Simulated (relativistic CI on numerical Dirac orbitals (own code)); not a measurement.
Electric-dipole transitions in Lv⁴⁰⁺

Computed by Dirac-Coulomb-Breit CI, separate exchange-only KLI orbitals for each configuration, QED by a radiative potential, unscaled Slater integrals (own radial code, finite nucleus).

Configuration list (outside the closed core [Kr] 4d10 4f14): 5s2 5p6 5d8, 5s2 5p6 5d7 5f, 5s2 5p5 5d9, 5s2 5p6 5d7 5g, 5s2 5p6 5d7 6s, 5s2 5p5 5d8 5f, 5s 5p6 5d9, 5s2 5p6 5d6 5f 6s, 5s2 5p6 5d7 6p, 5s2 5p5 5d8 5g, 5s 5p6 5d8 5f, 5s2 5p6 5d6 6s 6p, 5s2 5p6 5d7 6d, 5s2 5p5 5d8 6s, 5s2 5p6 5d6 5g 6p, 5s2 5p6 5d6 6s2, 5s2 5p6 5d5 5f 6s2, 5s2 5p6 5d5 5g 6s2, 5s2 5p5 5d6 5f 6s2, 5p6 5d10, 5p5 5d10 5f, 5p6 5d9 6s, 5p5 5d10 6s, 5p5 5d9 5f 6s. Double excitations out of closed p, d and f shells are left out; levels of such configurations are missing from the list, as are those of other unlisted configurations, and high levels can miss mixing partners. These lack a partner that the ground configuration has and come out too high: 5s2 5p5 5d8 5g.

```
λ vac (Å)                      Lower                       Upper   A (s⁻¹)  log gf  S velocity/length
   26.208       5s2 5p6 5d8 3F_4 [1]  5s2 5p6 5d7 6p 3F°_4 [361]  3.77e+12    0.54               0.92
   31.448       5s2 5p6 5d8 3F_4 [1]  5s2 5p6 5d7 6p 3G°_5 [275]  3.96e+12    0.81               0.81
   31.539       5s2 5p6 5d8 3F_4 [1]  5s2 5p6 5d7 6p 3D°_3 [273]  2.89e+12    0.48               0.80
   31.695       5s2 5p6 5d8 1G_4 [7]  5s2 5p6 5d7 6p 1G°_4 [295]  4.52e+12    0.79               0.80
   31.748       5s2 5p6 5d8 3F_4 [1]  5s2 5p6 5d7 6p 3F°_4 [270]  2.75e+12    0.57               0.80
   40.202       5s2 5p6 5d8 3F_3 [4]  5s2 5p6 5d7 5f 3G°_3 [239]  3.51e+12    0.77               0.71
   40.223       5s2 5p6 5d8 3F_3 [4]  5s2 5p6 5d7 5f 1G°_4 [238]  3.68e+12    0.91               0.76
   40.328       5s2 5p6 5d8 3F_4 [1]  5s2 5p6 5d7 5f 3D°_3 [153]  9.37e+12    1.20               0.71
   40.332       5s2 5p6 5d8 1D_2 [2]  5s2 5p6 5d7 5f 1D°_2 [156]  1.13e+13    1.14               0.73
   40.390       5s2 5p6 5d8 1D_2 [2]  5s2 5p6 5d7 5f 1F°_3 [155]  1.01e+13    1.24               0.72
   40.403       5s2 5p6 5d8 3F_4 [1]  5s2 5p6 5d7 5f 3G°_5 [152]  1.12e+13    1.48               0.75
   40.424       5s2 5p6 5d8 3P_2 [5]  5s2 5p6 5d7 5f 3D°_2 [241]  6.31e+12    0.89               0.71
   40.437       5s2 5p6 5d8 1G_4 [7]  5s2 5p6 5d7 5f 1H°_5 [242]  1.21e+13    1.51               0.76
   40.442       5s2 5p6 5d8 1S_0 [3]  5s2 5p6 5d7 5f 1P°_1 [161]  1.11e+13    0.91               0.71
   40.457       5s2 5p6 5d8 3F_4 [1]  5s2 5p6 5d7 5f 3F°_4 [151]  1.02e+13    1.35               0.70
   40.480       5s2 5p6 5d8 1D_2 [2]  5s2 5p6 5d7 5f 1P°_1 [154]  1.03e+13    0.88               0.68
   40.599       5s2 5p6 5d8 3P_1 [6]  5s2 5p6 5d7 5f 3D°_2 [241]  4.32e+12    0.73               0.71
   40.636       5s2 5p6 5d8 3P_2 [5]  5s2 5p6 5d7 5f 3G°_3 [239]  7.46e+12    1.11               0.73
   40.648       5s2 5p6 5d8 3F_3 [4]  5s2 5p6 5d7 5f 1F°_3 [236]  3.20e+12    0.74               0.71
   40.828       5s2 5p6 5d8 3F_3 [4]  5s2 5p6 5d7 5f 3G°_4 [235]  7.60e+12    1.23               0.74
   40.843       5s2 5p6 5d8 3F_2 [8]  5s2 5p6 5d7 5f 3G°_3 [280]  1.14e+13    1.30               0.74
   40.901       5s2 5p6 5d8 1G_4 [7]  5s2 5p6 5d7 5f 1G°_4 [238]  7.12e+12    1.21               0.67
   40.923       5s2 5p6 5d8 3F_3 [4]  5s2 5p6 5d7 5f 3D°_2 [233]  4.10e+12    0.71               0.69
   41.314       5s2 5p6 5d8 3P_2 [5]  5s2 5p6 5d7 5f 3S°_1 [234]  6.64e+12    0.71               0.67
   41.341       5s2 5p6 5d8 1G_4 [7]  5s2 5p6 5d7 5f 1F°_3 [236]  4.02e+12    0.86               0.70
   41.526       5s2 5p6 5d8 1G_4 [7]  5s2 5p6 5d7 5f 3G°_4 [235]  2.38e+12    0.74               0.64
   41.910       5s2 5p6 5d8 3P_0 [9]  5s2 5p6 5d7 5f 1P°_1 [281]  7.76e+12    0.79               0.68
   42.982       5s2 5p6 5d8 3F_2 [8]  5s2 5p6 5d7 5f 3F°_2 [261]  5.58e+12    0.89               0.68
   49.473  5s2 5p6 5d7 5f 3I°_7 [16]   5s2 5p6 5d7 5g 3K_8 [365]  1.41e+12    0.94               1.06
   49.881       5s2 5p6 5d8 3F_4 [1]   5s2 5p6 5d7 5f 3H°_5 [43]  7.42e+11    0.48               0.70
```

Terms are leading LS components. Brackets give the number of a level in order of energy, since labels repeat. The list gives strong lines, with weight on those to low levels, among the lowest 400 of 8544 levels, so that lines to higher ones, which can be the strongest, are missing. Levels whose partners in the same complex of configurations lie outside the list can be far off, and so can their lines. Rates are taken at the computed energies, electric ones in the length gauge. A velocity-to-length ratio far from 1 marks an uncertain rate.

At this charge energies of transitions that change n are usually good to better than 1 %, and those within a shell (Δn = 0) to a few per cent. Terms inside the open d or f shell come out 10 to 20 % too wide with unscaled integrals.

LS names give the leading component of a level, which can be under half, so a name can repeat, a term be missing and a line seem to break the LS rules.

Cost: the run behind this took 13 s (wall time) on one thread of Intel Xeon Platinum 8375C (Ice Lake). The host was shared with other jobs.
